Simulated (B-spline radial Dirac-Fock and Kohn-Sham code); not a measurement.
## Two-hole binding energies of Ac⁴⁺

System: Ac⁴⁺, [Xe] 4f14 5d10 6s2 6p5.

Calculated with a radial B-spline solver, using ΔSCF Dirac-Fock with Breit, self-energy and vacuum polarisation, finite nucleus, configuration average. U is the two-hole binding energy less the two single-hole energies, the effective repulsion of the holes after relaxation. Each two-hole energy is an average over J within one jj subconfiguration.

```
          holes  E(a) (eV)  E(b) (eV)  E(ab) (eV)  U (eV)
           1s⁻²   106796.8   106796.8           ?       ?
   1s⁻¹ 3d3/2⁻¹   106796.8     3416.4    110351.7   138.6
   1s⁻¹ 3d5/2⁻¹   106796.8     3265.9    110192.9   130.2
           2s⁻²    19897.2    19897.2     40098.8   304.5
   2s⁻¹ 2p3/2⁻¹    19897.2    15915.2     36074.9   262.5
2p1/2⁻¹ 2p3/2⁻¹    19127.0    15915.2     35364.7   322.6
        2p3/2⁻²    15915.2    15915.2     32131.3   301.0
   2p1/2⁻¹ 3s⁻¹    19127.0     5054.1     24308.8   127.7
   2s⁻¹ 3d5/2⁻¹    19897.2     3265.9     23290.7   127.6
2p3/2⁻¹ 3p1/2⁻¹    15915.2     4707.5     20757.8   135.1
2p3/2⁻¹ 3d5/2⁻¹    15915.2     3265.9     19306.9   125.8
        3d5/2⁻²     3265.9     3265.9      6629.9    98.1
4d3/2⁻¹ 4d5/2⁻¹      725.4      690.0      1455.5    40.1
        5d3/2⁻²      128.1      128.1       276.1    19.8
```

Problem. Give the missing two-hole energy and U.

Solution. E(ab) = 215499.6 eV and U = 1906.1 eV.

Run: 98 s of CPU time on 1 thread of Neoverse-N1 (shared host), peak memory 0.65 GiB.
